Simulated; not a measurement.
The numbers below are computed, except where a source is named.
Ti, configuration [Ar] 3d2 4s2.

Code: a radial shooting solver on a logarithmic mesh with Libxc functionals. Model: Dirac Kohn-Sham, BLYP, spin-unpolarised, spherical densities, finite nucleus; open shells fill j = l - 1/2 first; Fermi nuclear charge, rms radius 3.5921 fm.

Energy parts (hartree):
total: -853.84179
kinetic: 862.22182
electron-nucleus: -2030.92407
Hartree: 357.07476
exchange-correlation: -42.21429

Orbitals (lengths in bohr, moments of r in powers of bohr):
orbital  occ.  eigenvalue (hartree)      <r^4>
1s1/2       2             -178.9661  0.0001092
2s1/2       2             -19.72337    0.02752
2p1/2       2             -16.46707    0.02173
2p3/2       4             -16.25466    0.02242
3s1/2       2              -2.28952      2.235
3p1/2       2              -1.43497      3.373
3p3/2       4              -1.41063      3.480
4s1/2       2              -0.15924      344.7
3d3/2       2              -0.15255      38.38
3d5/2       0              -0.15085      39.09
4p1/2       0              -0.04981       1640
4p3/2       0              -0.04884       1697

The highest occupied level is 3d3/2 at -4.151 eV. Summed over all electrons, <r^2> = 47.23 bohr^2, which gives a Langevin (diamagnetic) susceptibility term of -37.4 x 10^-6 cm^3/mol. The electron density at the nucleus is 8502 e/bohr^3. The density falls to 0.001 e/bohr^3 at r = 4.84 bohr. For comparison, the ionisation energy in NIST's Atomic Spectra Database is 6.828 eV (measured). In exact Kohn-Sham theory the highest level is minus the ionisation energy, but local and semilocal functionals leave it too shallow, through self-interaction and a potential that decays too fast; potentials with the right tail come closer.

Beside tabulated values, note that spin-unpolarised runs miss the spin-polarisation part of the exchange energy of open shells.

Time and hardware: the calculation behind this took 0.13 s of wall time on one thread (processor not recorded).
